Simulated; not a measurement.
Trend from Hf2+ to Rn2+: ionisation energy by Delta-SCF between NIST ground configurations, and size. Method: Dirac Kohn-Sham, PBE, spin-unpolarised, spherical densities, finite nucleus; open shells fill j = l - 1/2 first; Fermi nuclear charge, rms radius of each element as measured or else 0.836 A^(1/3) + 0.57 fm; computed with a radial shooting solver on a logarithmic mesh with Libxc functionals.

Hf2+: configuration [Xe] 4f14 5d2; configuration of the ion [Xe] 4f14 5d1; IE (eV) 22.057; NIST (eV) 22.55; kind theory; r at 0.001 e/bohr^3 (bohr) 3.70
Ta2+: configuration [Xe] 4f14 5d3; configuration of the ion [Xe] 4f14 5d2; IE (eV) 23.864; NIST (eV) 23; kind theory; r at 0.001 e/bohr^3 (bohr) 3.74
W2+: configuration [Xe] 4f14 5d4; configuration of the ion [Xe] 4f14 5d3; IE (eV) 25.645; NIST (eV) 26.0; kind semi-emp.; r at 0.001 e/bohr^3 (bohr) 3.73
Re2+: configuration [Xe] 4f14 5d5; configuration of the ion [Xe] 4f14 5d4; IE (eV) 26.426; NIST (eV) 27; kind theory; r at 0.001 e/bohr^3 (bohr) 3.70
Os2+: configuration [Xe] 4f14 5d6; configuration of the ion [Xe] 4f14 5d5; IE (eV) 28.125; NIST (eV) 25; kind theory; r at 0.001 e/bohr^3 (bohr) 3.66
Ir2+: configuration [Xe] 4f14 5d7; configuration of the ion [Xe] 4f14 5d6; IE (eV) 29.797; NIST (eV) 28; kind theory; r at 0.001 e/bohr^3 (bohr) 3.61
Pt2+: configuration [Xe] 4f14 5d8; configuration of the ion [Xe] 4f14 5d7; IE (eV) 31.449; NIST (eV) 29; kind theory; r at 0.001 e/bohr^3 (bohr) 3.56
Au2+: configuration [Xe] 4f14 5d9; configuration of the ion [Xe] 4f14 5d8; IE (eV) 33.083; NIST (eV) 30; kind theory; r at 0.001 e/bohr^3 (bohr) 3.51
Hg2+: configuration [Xe] 4f14 5d10; configuration of the ion [Xe] 4f14 5d9; IE (eV) 34.704; NIST (eV) 34.49; kind exp.; r at 0.001 e/bohr^3 (bohr) 3.46
Tl2+: configuration [Xe] 4f14 5d10 6s1; configuration of the ion [Xe] 4f14 5d10; IE (eV) 30.127; NIST (eV) 29.852; kind exp.; r at 0.001 e/bohr^3 (bohr) 3.61
Pb2+: configuration [Hg]; configuration of the ion [Xe] 4f14 5d10 6s1; IE (eV) 32.392; NIST (eV) 31.937; kind exp.; r at 0.001 e/bohr^3 (bohr) 3.68
Bi2+: configuration [Hg] 6p1; configuration of the ion [Hg]; IE (eV) 25.363; NIST (eV) 25.571; kind exp.; r at 0.001 e/bohr^3 (bohr) 3.85
Po2+: configuration [Hg] 6p2; configuration of the ion [Hg] 6p1; IE (eV) 27.576; NIST (eV) 27; kind semi-emp.; r at 0.001 e/bohr^3 (bohr) 3.91
At2+: configuration [Hg] 6p3; configuration of the ion [Hg] 6p2; IE (eV) 26.073; NIST (eV) 26.58; kind semi-emp.; r at 0.001 e/bohr^3 (bohr) 3.98
Rn2+: configuration [Hg] 6p4; configuration of the ion [Hg] 6p3; IE (eV) 28.114; NIST (eV) 29; kind semi-emp.; r at 0.001 e/bohr^3 (bohr) 3.99

Reference values: NIST Atomic Spectra Database (exp. = measured, semi-emp. = semi-empirical, theory = theoretical value adopted there). Spin polarisation and multiplet splitting are left out, so open shells lie too high by an amount that depends on their filling.

Beside tabulated values, note that spin-unpolarised runs miss the spin-polarisation part of the exchange energy of open shells.

Time and hardware: 30 timed runs behind this needed 0.13 to 0.21 s of wall time each (median 0.17 s), on one thread (processor not recorded).
